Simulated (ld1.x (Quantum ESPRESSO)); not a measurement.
# Pseudopotential generation for plutonium: PAW, revPBE, scalar-relativistic.

ld1.x (Quantum ESPRESSO) 7.5 input, shortened:

```
&input
   title='Pu', zed=94., rel=1, dft='REVPBE', iswitch=3,
   config='[Rn] 5f6 6d0 7s1 7p1'
 /
 &inputp
   pseudotype=3, lpaw=.true., tm=.true., lloc=-2, rcloc=3.00,
   nlcc=.true.,
   which_augfun='GAUSS', rmatch_augfun=1.40
 /
8
6S  1  0   2.00   0.00  2.10  2.60  0.0
7S  2  0   1.00   0.00  2.10  2.60  0.0
6P  2  1   6.00   0.00  2.30  2.85  0.0
7P  3  1   1.00   0.00  2.30  2.85  0.0
6D  3  2   0.00   0.00  3.15  3.40  0.0
6D  3  2   0.00  -0.02  3.15  3.40  0.0
5F  4  3   6.00   0.00  1.40  1.75  0.0
5F  4  3   0.00   1.75  1.40  1.75  0.0
 &test
   configts(1)='5f6 6s2 6p6 6d0 7s1 7p1'
 /
```

Calculated quality:

```
Cutoffs needed                            : 45 Ry and 80 Ry (the cutoffs (Ry, on a coarse ladder) from which the occupation-weighted sum of valence levels, in a spherical-Bessel basis at the reference potential, stays within 10 and 1 mRy of its value at 400 Ry)
Ghost test                                : no extra level below or beside the all-electron valence levels (s, p, d, f tested) (spherical-Bessel basis up to 400 Ry, 20 bohr box)
Configuration tests                       : test run stopped at test 5 of 7 (negative rho)
Lowest eigenvalue of the overlap operator : 0.08 (p channel)
```

Generation and tests took about 3.5 s on one core of a shared server CPU.
